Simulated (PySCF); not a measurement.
PySCF input file for Cl₃Si, SMILES Cl[Si](Cl)Cl, multiplicity 2, CAM-B3LYP/def2-TZVPD. The structure is a stationary point at ωB97X-D3(BJ)/def2-SVP. The isomer is the one that the SMILES or the coordinates give; other isomers of the formula were not compared.

```python
import numpy as np
from pyscf import gto, scf, dft, lo
from pyscf.data import radii
from pyscf.prop.polarizability import uks as pol

mol = gto.M(
    atom='''
    Cl    1.67053207    0.96448214   -0.15163014
    Si    0.00000000   -0.00000000    0.55236694
    Cl    0.00000000   -1.92896428   -0.15163014
    Cl   -1.67053208    0.96448214   -0.15163014
    ''',
    basis='def2-TZVPD',
    charge=0,
    spin=1,
    max_memory=1600,
    verbose=4,
)
mf = dft.UKS(mol, xc='cam-b3lyp').density_fit(auxbasis='def2-universal-jkfit')
mf.grids.level = 3
mf.conv_tol = 1e-10
mf.max_cycle = 100
mf.kernel()
fine, coarse = mf.grids, dft.Grids(mol).set(level=1).build(with_non0tab=True)
for _ in range(3):  # follow internal instabilities
    mf.grids = coarse
    mo, _, stable, _ = mf.stability(return_status=True, nroots=4)
    mf.grids = fine
    if stable:
        break
    mf.kernel(mf.make_rdm1(mo, mf.mo_occ))
mf.analyze()

# [left out here: the lines that compute and print the populations, bond orders and multipoles]
```

Output:

```
PySCF version 2.14.0

[INPUT] verbose = 4
[INPUT] num. atoms = 4
[INPUT] num. electrons = 65
[INPUT] charge = 0
[INPUT] spin (= nelec alpha-beta = 2S) = 1
[INPUT] symmetry False subgroup None
[INPUT] Mole.unit = angstrom
[INPUT] Symbol           X                Y                Z      unit          X                Y                Z       unit  Magmom
[INPUT]  1 Cl     1.670532070000   0.964482140000  -0.151630140000 AA    3.156848094603   1.822607096634  -0.286539436829 Bohr   0.0
[INPUT]  2 Si     0.000000000000   0.000000000000   0.552366940000 AA    0.000000000000   0.000000000000   1.043822236864 Bohr   0.0
[INPUT]  3 Cl     0.000000000000  -1.928964280000  -0.151630140000 AA    0.000000000000  -3.645214193269  -0.286539436829 Bohr   0.0
[INPUT]  4 Cl    -1.670532080000   0.964482140000  -0.151630140000 AA   -3.156848113500   1.822607096634  -0.286539436829 Bohr   0.0

nuclear repulsion = 321.322500795004
number of shells = 63
number of NR pGTOs = 285
number of NR cGTOs = 181
basis = def2-TZVPD
ecp = {}


[settings echo left out]
init E= -1670.64042684739
  alpha nocc = 33  HOMO = -0.18669705643628  LUMO = -0.00243802204432246
  beta  nocc = 32  HOMO = -0.396419009018097  LUMO = -0.186697056436284

WARN: HOMO -0.18669705643628 >= LUMO -0.186697056436284

cycle= 1 E= -1670.2354702187  delta_E= 0.405  |g|= 0.322  |ddm|= 1.28
  alpha nocc = 33  HOMO = -0.340357143770774  LUMO = -0.00058242299708328
  beta  nocc = 32  HOMO = -0.381420920329696  LUMO = -0.163608128518305
  HOMO = -0.340357143771  LUMO = -0.163608128518  gap/eV = 4.80959
cycle= 2 E= -1670.22793879768  delta_E= 0.00753  |g|= 0.382  |ddm|= 0.635
  alpha nocc = 33  HOMO = -0.305784171261934  LUMO = 0.0202986022641972
  beta  nocc = 32  HOMO = -0.394273085216196  LUMO = -0.110620337831833
  HOMO = -0.305784171262  LUMO = -0.110620337832  gap/eV = 5.31068
cycle= 3 E= -1670.2999739377  delta_E= -0.072  |g|= 0.0227  |ddm|= 0.31
  alpha nocc = 33  HOMO = -0.308938727646254  LUMO = 0.0204590637189822
  beta  nocc = 32  HOMO = -0.397932901542206  LUMO = -0.10499987495891
  HOMO = -0.308938727646  LUMO = -0.104999874959  gap/eV = 5.54946
cycle= 4 E= -1670.30052814521  delta_E= -0.000554  |g|= 0.0085  |ddm|= 0.0536
  alpha nocc = 33  HOMO = -0.309396958303854  LUMO = 0.0212989153102418
  beta  nocc = 32  HOMO = -0.396382325471836  LUMO = -0.101555698815694
  HOMO = -0.309396958304  LUMO = -0.101555698816  gap/eV = 5.65565
cycle= 5 E= -1670.30065048476  delta_E= -0.000122  |g|= 0.00436  |ddm|= 0.0313
  alpha nocc = 33  HOMO = -0.310553566962266  LUMO = 0.021119297659959
  beta  nocc = 32  HOMO = -0.396980283864594  LUMO = -0.101629763202411
  HOMO = -0.310553566962  LUMO = -0.101629763202  gap/eV = 5.68511
cycle= 6 E= -1670.30067128475  delta_E= -2.08e-05  |g|= 0.000915  |ddm|= 0.0108
  alpha nocc = 33  HOMO = -0.310625137586918  LUMO = 0.0211534051660901
  beta  nocc = 32  HOMO = -0.396901328613188  LUMO = -0.101620537821979
  HOMO = -0.310625137587  LUMO = -0.101620537822  gap/eV = 5.68730
cycle= 7 E= -1670.30067345748  delta_E= -2.17e-06  |g|= 0.000352  |ddm|= 0.00406
  alpha nocc = 33  HOMO = -0.310607531651211  LUMO = 0.0211441779694905
  beta  nocc = 32  HOMO = -0.396937781744636  LUMO = -0.101582168154742
  HOMO = -0.310607531651  LUMO = -0.101582168155  gap/eV = 5.68787
cycle= 8 E= -1670.3006736618  delta_E= -2.04e-07  |g|= 0.000128  |ddm|= 0.000918
  alpha nocc = 33  HOMO = -0.310612618129163  LUMO = 0.021154243630739
  beta  nocc = 32  HOMO = -0.396932475813023  LUMO = -0.101581502523601
  HOMO = -0.310612618129  LUMO = -0.101581502524  gap/eV = 5.68803
cycle= 9 E= -1670.30067368712  delta_E= -2.53e-08  |g|= 3.92e-05  |ddm|= 0.000346
  alpha nocc = 33  HOMO = -0.310611495907903  LUMO = 0.0211532133838016
  beta  nocc = 32  HOMO = -0.396930582877383  LUMO = -0.101584312116138
  HOMO = -0.310611495908  LUMO = -0.101584312116  gap/eV = 5.68792
cycle= 10 E= -1670.30067368849  delta_E= -1.37e-09  |g|= 1.1e-05  |ddm|= 5.45e-05
  alpha nocc = 33  HOMO = -0.31061193456944  LUMO = 0.0211533560574217
  beta  nocc = 32  HOMO = -0.396931735440481  LUMO = -0.101585134956132
  HOMO = -0.310611934569  LUMO = -0.101585134956  gap/eV = 5.68791
cycle= 11 E= -1670.30067368865  delta_E= -1.6e-10  |g|= 2.23e-06  |ddm|= 2.32e-05
  alpha nocc = 33  HOMO = -0.310611320085382  LUMO = 0.0211534462417764
  beta  nocc = 32  HOMO = -0.39693150225009  LUMO = -0.101584698723926
  HOMO = -0.310611320085  LUMO = -0.101584698724  gap/eV = 5.68790
cycle= 12 E= -1670.30067368865  delta_E= -2.73e-12  |g|= 1.1e-06  |ddm|= 5.03e-06
  alpha nocc = 33  HOMO = -0.310611659326302  LUMO = 0.0211533876025184
  beta  nocc = 32  HOMO = -0.396931493387067  LUMO = -0.101584921699253
  HOMO = -0.310611659326  LUMO = -0.101584921699  gap/eV = 5.68791
Extra cycle  E= -1670.30067368866  delta_E= -3.18e-12  |g|= 9.83e-07  |ddm|= 1.75e-06
converged SCF energy = -1670.30067368866  <S^2> = 0.75275135  2S+1 = 2.0027495
tot grids = 25360
[...]
pop of  0 Cl 6py       0.00015 | 0.00015
pop of  0 Cl 6pz       0.00022 | 0.00017
pop of  0 Cl 7px       0.00009 | 0.00009
pop of  0 Cl 7py       0.00005 | 0.00005
pop of  0 Cl 7pz       0.00005 | 0.00004
pop of  0 Cl 3dxy      0.00379 | 0.00385
pop of  0 Cl 3dyz      0.00096 | 0.00121
pop of  0 Cl 3dz^2     0.00166 | 0.00136
pop of  0 Cl 3dxz      0.00220 | 0.00303
pop of  0 Cl 3dx2-y2    0.00246 | 0.00246
pop of  0 Cl 4dxy      0.00028 | 0.00028
pop of  0 Cl 4dyz      0.00017 | 0.00013
pop of  0 Cl 4dz^2     0.00020 | 0.00021
pop of  0 Cl 4dxz      0.00030 | 0.00018
pop of  0 Cl 4dx2-y2    0.00033 | 0.00035
pop of  0 Cl 5dxy      0.00017 | 0.00013
pop of  0 Cl 5dyz      0.00008 | 0.00008
pop of  0 Cl 5dz^2     0.00010 | 0.00006
pop of  0 Cl 5dxz      0.00014 | 0.00014
pop of  0 Cl 5dx2-y2    0.00016 | 0.00015
pop of  0 Cl 4f-3      0.00029 | 0.00027
pop of  0 Cl 4f-2      0.00022 | 0.00018
pop of  0 Cl 4f-1      0.00004 | 0.00004
pop of  0 Cl 4f+0      0.00012 | 0.00010
pop of  0 Cl 4f+1      0.00013 | 0.00012
pop of  0 Cl 4f+2      0.00012 | 0.00010
pop of  0 Cl 4f+3      0.00016 | 0.00015
pop of  1 Si 1s        0.99999 | 0.99999
pop of  1 Si 2s        0.99983 | 0.99982
pop of  1 Si 3s        0.74424 | 0.44285
pop of  1 Si 4s        0.00659 | 0.00386
pop of  1 Si 5s        0.00027 | 0.00031
pop of  1 Si 6s        0.00028 | 0.00028
pop of  1 Si 2px       0.99992 | 0.99993
pop of  1 Si 2py       0.99992 | 0.99993
pop of  1 Si 2pz       0.99993 | 0.99992
pop of  1 Si 3px       0.28478 | 0.29120
pop of  1 Si 3py       0.28478 | 0.29121
pop of  1 Si 3pz       0.60013 | 0.17504
pop of  1 Si 4px       0.00659 | 0.00648
pop of  1 Si 4py       0.00659 | 0.00648
pop of  1 Si 4pz       0.00259 | 0.00174
pop of  1 Si 5px       0.00061 | 0.00058
pop of  1 Si 5py       0.00061 | 0.00058
pop of  1 Si 5pz       0.00009 | 0.00008
pop of  1 Si 6px       0.00002 | 0.00002
pop of  1 Si 6py       0.00002 | 0.00002
pop of  1 Si 6pz       0.00004 | 0.00001
pop of  1 Si 3dxy      0.00710 | 0.00751
pop of  1 Si 3dyz      0.00607 | 0.00637
pop of  1 Si 3dz^2     0.01233 | 0.00523
pop of  1 Si 3dxz      0.00607 | 0.00637
pop of  1 Si 3dx2-y2    0.00710 | 0.00751
pop of  1 Si 4dxy      0.00162 | 0.00158
pop of  1 Si 4dyz      0.00057 | 0.00056
pop of  1 Si 4dz^2     0.00019 | 0.00041
pop of  1 Si 4dxz      0.00057 | 0.00056
pop of  1 Si 4dx2-y2    0.00162 | 0.00158
pop of  1 Si 5dxy      0.00051 | 0.00051
pop of  1 Si 5dyz      0.00022 | 0.00023
pop of  1 Si 5dz^2     0.00040 | 0.00005
pop of  1 Si 5dxz      0.00022 | 0.00023
pop of  1 Si 5dx2-y2    0.00051 | 0.00051
pop of  1 Si 4f-3      0.00100 | 0.00097
pop of  1 Si 4f-2      0.00012 | 0.00014
pop of  1 Si 4f-1      0.00042 | 0.00060
pop of  1 Si 4f+0      0.00076 | 0.00070
pop of  1 Si 4f+1      0.00042 | 0.00060
pop of  1 Si 4f+2      0.00012 | 0.00014
pop of  1 Si 4f+3      0.00087 | 0.00085
pop of  2 Cl 1s        0.99999 | 0.99999
pop of  2 Cl 2s        0.99984 | 0.99984
pop of  2 Cl 3s        0.92970 | 0.92860
pop of  2 Cl 4s        0.00147 | 0.00117
pop of  2 Cl 5s        0.00074 | 0.00034
pop of  2 Cl 6s        0.00029 | 0.00010
pop of  2 Cl 2px       0.99996 | 0.99996
pop of  2 Cl 2py       0.99995 | 0.99995
pop of  2 Cl 2pz       0.99996 | 0.99995
pop of  2 Cl 3px       0.95927 | 0.96075
pop of  2 Cl 3py       0.80158 | 0.77958
pop of  2 Cl 3pz       0.95855 | 0.88996
pop of  2 Cl 4px       0.00096 | 0.00100
pop of  2 Cl 4py       0.00146 | 0.00134
pop of  2 Cl 4pz       0.00197 | 0.00059
pop of  2 Cl 5px       0.00012 | 0.00013
pop of  2 Cl 5py       0.00038 | 0.00022
pop of  2 Cl 5pz       0.00017 | 0.00017
pop of  2 Cl 6px       0.00015 | 0.00016
pop of  2 Cl 6py       0.00012 | 0.00010
pop of  2 Cl 6pz       0.00022 | 0.00017
pop of  2 Cl 7px       0.00002 | 0.00002
pop of  2 Cl 7py       0.00012 | 0.00011
pop of  2 Cl 7pz       0.00005 | 0.00004
pop of  2 Cl 3dxy      0.00179 | 0.00177
pop of  2 Cl 3dyz      0.00281 | 0.00393
pop of  2 Cl 3dz^2     0.00166 | 0.00136
pop of  2 Cl 3dxz      0.00034 | 0.00030
pop of  2 Cl 3dx2-y2    0.00446 | 0.00454
pop of  2 Cl 4dxy      0.00036 | 0.00039
pop of  2 Cl 4dyz      0.00037 | 0.00020
pop of  2 Cl 4dz^2     0.00020 | 0.00021
pop of  2 Cl 4dxz      0.00010 | 0.00011
pop of  2 Cl 4dx2-y2    0.00025 | 0.00024
pop of  2 Cl 5dxy      0.00015 | 0.00016
pop of  2 Cl 5dyz      0.00017 | 0.00018
pop of  2 Cl 5dz^2     0.00010 | 0.00006
pop of  2 Cl 5dxz      0.00005 | 0.00005
pop of  2 Cl 5dx2-y2    0.00018 | 0.00011
pop of  2 Cl 4f-3      0.00029 | 0.00027
pop of  2 Cl 4f-2      0.00007 | 0.00005
pop of  2 Cl 4f-1      0.00017 | 0.00016
pop of  2 Cl 4f+0      0.00012 | 0.00010
pop of  2 Cl 4f+1      0.00000 | 0.00000
pop of  2 Cl 4f+2      0.00027 | 0.00023
pop of  2 Cl 4f+3      0.00016 | 0.00015
pop of  3 Cl 1s        0.99999 | 0.99999
pop of  3 Cl 2s        0.99984 | 0.99984
pop of  3 Cl 3s        0.92970 | 0.92860
pop of  3 Cl 4s        0.00147 | 0.00117
pop of  3 Cl 5s        0.00074 | 0.00034
pop of  3 Cl 6s        0.00029 | 0.00010
pop of  3 Cl 2px       0.99995 | 0.99995
pop of  3 Cl 2py       0.99996 | 0.99996
pop of  3 Cl 2pz       0.99996 | 0.99995
pop of  3 Cl 3px       0.84100 | 0.82487
pop of  3 Cl 3py       0.91985 | 0.91546
pop of  3 Cl 3pz       0.95855 | 0.88996
pop of  3 Cl 4px       0.00133 | 0.00125
pop of  3 Cl 4py       0.00109 | 0.00108
pop of  3 Cl 4pz       0.00197 | 0.00059
pop of  3 Cl 5px       0.00031 | 0.00020
pop of  3 Cl 5py       0.00019 | 0.00015
pop of  3 Cl 5pz       0.00017 | 0.00017
pop of  3 Cl 6px       0.00013 | 0.00011
pop of  3 Cl 6py       0.00015 | 0.00015
pop of  3 Cl 6pz       0.00022 | 0.00017
pop of  3 Cl 7px       0.00009 | 0.00009
pop of  3 Cl 7py       0.00005 | 0.00005
pop of  3 Cl 7pz       0.00005 | 0.00004
pop of  3 Cl 3dxy      0.00379 | 0.00385
pop of  3 Cl 3dyz      0.00096 | 0.00121
pop of  3 Cl 3dz^2     0.00166 | 0.00136
pop of  3 Cl 3dxz      0.00220 | 0.00303
pop of  3 Cl 3dx2-y2    0.00246 | 0.00246
pop of  3 Cl 4dxy      0.00028 | 0.00028
pop of  3 Cl 4dyz      0.00017 | 0.00013
pop of  3 Cl 4dz^2     0.00020 | 0.00021
pop of  3 Cl 4dxz      0.00030 | 0.00018
pop of  3 Cl 4dx2-y2    0.00033 | 0.00035
pop of  3 Cl 5dxy      0.00017 | 0.00013
pop of  3 Cl 5dyz      0.00008 | 0.00008
pop of  3 Cl 5dz^2     0.00010 | 0.00006
pop of  3 Cl 5dxz      0.00014 | 0.00014
pop of  3 Cl 5dx2-y2    0.00016 | 0.00015
pop of  3 Cl 4f-3      0.00029 | 0.00027
pop of  3 Cl 4f-2      0.00022 | 0.00018
pop of  3 Cl 4f-1      0.00004 | 0.00004
pop of  3 Cl 4f+0      0.00012 | 0.00010
pop of  3 Cl 4f+1      0.00013 | 0.00012
pop of  3 Cl 4f+2      0.00012 | 0.00010
pop of  3 Cl 4f+3      0.00016 | 0.00015
In total            33.00000 | 32.00000
 [note: PySCF takes these on meta-Lowdin orbitals]
 ** Mulliken atomic charges   ( Nelec_alpha | Nelec_beta ) **
charge of  0Cl =     -0.24994  (     8.67112      8.57882 )
charge of  1Si =      0.74983  (     6.98663      6.26354 )
charge of  2Cl =     -0.24994  (     8.67112      8.57882 )
charge of  3Cl =     -0.24994  (     8.67112      8.57882 )
Dipole moment(X, Y, Z, Debye):  0.00000, -0.00001,  0.71966
Mulliken charges [-0.1886  0.5657 -0.1886 -0.1886] spin [0.096  0.7121 0.096  0.096 ]
lowdin charges [ 0.187 -0.561  0.187  0.187] spin [0.1368 0.5895 0.1368 0.1368]
meta_lowdin charges [-0.2499  0.7498 -0.2499 -0.2499] spin [0.0923 0.7231 0.0923 0.0923]
bond order Cl1-Si2: Mayer 1.151, Wiberg (Lowdin) 2.134
bond order Cl1-Cl3: Mayer 0.033, Wiberg (Lowdin) 0.311
bond order Si2-Cl3: Mayer 1.151, Wiberg (Lowdin) 2.134
bond order Cl1-Cl4: Mayer 0.033, Wiberg (Lowdin) 0.311
bond order Si2-Cl4: Mayer 1.151, Wiberg (Lowdin) 2.134
bond order Cl3-Cl4: Mayer 0.033, Wiberg (Lowdin) 0.311
dipole / D [ 0.     -0.      0.7197] traceless quadrupole (Buckingham) / D A [[-0.9554  0.      0.    ]
 [ 0.     -0.9553 -0.    ]
 [ 0.     -0.      1.9107]]
ESP charges [-0.0686  0.2042 -0.0669 -0.0686]
Isotropic polarizability 69.1243253905
Polarizability anisotropy 20.2562352364
```

The run converged.

Cost: very roughly 2.1 core-minutes.
